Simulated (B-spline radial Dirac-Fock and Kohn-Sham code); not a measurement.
**Electron momentum distribution of Po⁶⁰⁺: Compton profiles**

System: the Po⁶⁰⁺ ion in the configuration [Ar] 3d6.

Input of the calculation (task.json; shells as n, l, electrons):

```json
{"items": [{
  "Z": 84,
  "q": 60,
  "cfg": [[1, 0, 2], [2, 0, 2], [2, 1, 6], [3, 0, 2], [3, 1, 6], [3, 2, 6]],
  "A": 209,
  "rrms": 5.5628,
  "do": ["scatter"],
  "s": [0.0, 0.05, 0.1, 0.15, 0.2, 0.25, 0.3, 0.35, 0.4, 0.45, 0.5, 0.6, 0.7, 0.8, 0.9, 1.0, 1.1, 1.2, 1.4, 1.6, 1.8, 2.0, 2.5, 3.0, 3.5, 4.0, 5.0, 6.0],
  "pz": [0, 0.1, 0.2, 0.3, 0.4, 0.5, 0.6, 0.8, 1.0, 1.2, 1.4, 1.6, 1.8, 2.0, 2.5, 3.0, 4.0, 5.0, 7.0, 10.0, 15.0, 20.0, 30.0, 40.0, 60.0, 100.0],
  "hv_scatter": [1000, 5000, 17479.3, 20000, 30000, 200000, 500000, 1000000]
}]}
```

Run with: `python xray_run.py task.json out`

Calculated with a radial finite-basis atomic code, using the impulse approximation on Dirac-Fock orbitals of the configuration average with a finite nucleus. pz is in atomic units of momentum; subshell profiles are per electron, for a selection of subshells; open shells are spread over both j values by their weights.

| pz | J total | J 2p1/2 | J 2p3/2 | J 3p1/2 | J 3d5/2 |
| --- | --- | --- | --- | --- | --- |
| 0 | 0.6882 | 0.0146 | 0.0168 | 0.0369 | 0.0263 |
| 0.8 | 0.6865 | 0.0146 | 0.0168 | 0.0369 | 0.0263 |
| 1 | 0.6855 | 0.0146 | 0.0168 | 0.0369 | 0.0263 |
| 1.2 | 0.6843 | 0.0146 | 0.0168 | 0.0369 | 0.0263 |
| 1.4 | 0.6830 | 0.0146 | 0.0168 | 0.0369 | 0.0263 |
| 1.6 | 0.6814 | 0.0146 | 0.0168 | 0.0369 | 0.0263 |
| 1.8 | 0.6795 | 0.0146 | 0.0168 | 0.0369 | 0.0263 |
| 2 | 0.6775 | 0.0146 | 0.0168 | 0.0369 | 0.0263 |
| 2.5 | 0.6715 | 0.0146 | 0.0168 | 0.0368 | 0.0263 |
| 3 | 0.6642 | 0.0146 | 0.0168 | 0.0367 | 0.0263 |
| 4 | 0.6457 | 0.0146 | 0.0167 | 0.0362 | 0.0263 |
| 5 | 0.6222 | 0.0146 | 0.0167 | 0.0353 | 0.0262 |
| 7 | 0.5630 | 0.0146 | 0.0166 | 0.0321 | 0.0259 |
| 10 | 0.4566 | 0.0143 | 0.0162 | 0.0238 | 0.0241 |
| 15 | 0.2942 | 0.0134 | 0.0147 | 0.00971 | 0.0174 |
| 20 | 0.1890 | 0.0117 | 0.0123 | 0.00306 | 0.00991 |
| 30 | 0.08739 | 0.00753 | 0.00693 | 0.00152 | 0.00228 |
| 40 | 0.04465 | 0.00418 | 0.00331 | 0.00122 | 0.000489 |
| 60 | 0.01519 | 0.00116 | 0.000686 | 0.000390 | 3.15e-05 |
| 100 | 0.003413 | 0.000126 | 4.53e-05 | 4.03e-05 | < 1e-6 |

J(0) = 0.6882. The 3p3/2 subshell gives the largest part, 23 %.

Mean momentum ⟨p⟩ by subshell (a.u.): 1s1/2 94.4, 2s1/2 33.9, 2p1/2 44.2, 2p3/2 37.4, 3s1/2 17.9, 3p1/2 21.1, 3p3/2 19.2, 3d3/2 22.9, 3d5/2 22.3.
